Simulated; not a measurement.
This geometry of CH3ClO2Si (8 atoms, charge 0, multiplicity 1) is a first-order saddle point.

These are results of an electronic-structure code, RKS PBE0-D4/def2-SVP, not measurements.

```xyz
8
Properties=species:S:1:pos:R:3
O -0.039 1.467 1.141
Si 0.558 0.100 0.461
O 0.781 0.162 -1.203
C -0.291 -0.745 -0.909
Cl -1.888 -0.201 -1.458
H -0.566 1.420 1.944
H 1.658 -0.497 1.247
H -0.121 -1.764 -1.278
```

Task: Which two structures does it join? (They come from a converged band through this point; their orientation in space is the band's.)

Result: No bond is made or broken. The dihedral H6–O1–Si2–O3 goes from 47 to -117°.

First end point:

```xyz
8
Properties=species:S:1:pos:R:3
O 0.008 1.173 1.483
Si 0.663 0.004 0.540
O 0.766 0.236 -1.130
C -0.269 -0.710 -0.843
Cl -1.919 -0.079 -1.135
H -0.829 1.535 1.166
H 1.840 -0.547 1.229
H -0.167 -1.669 -1.366
```

Last end point:

```xyz
8
Properties=species:S:1:pos:R:3
O -0.408 1.216 1.274
Si 0.443 0.070 0.468
O 0.683 0.236 -1.191
C -0.305 -0.780 -0.946
Cl -1.941 -0.370 -1.494
H 0.038 1.730 1.953
H 1.620 -0.396 1.234
H -0.037 -1.763 -1.354
```

Task: How far does it lie above each of them?

Result: 19.9 kJ/mol above the first and 3.4 kJ/mol above the second. This is the barrier of this one path; another mechanism may lie lower.

The run took 3.9 min on 2 threads of Intel(R) Xeon(R) Platinum 8259CL CPU @ 2.50GHz (Skylake/Cascade Lake), on a shared host, peak memory 0.22 GiB.
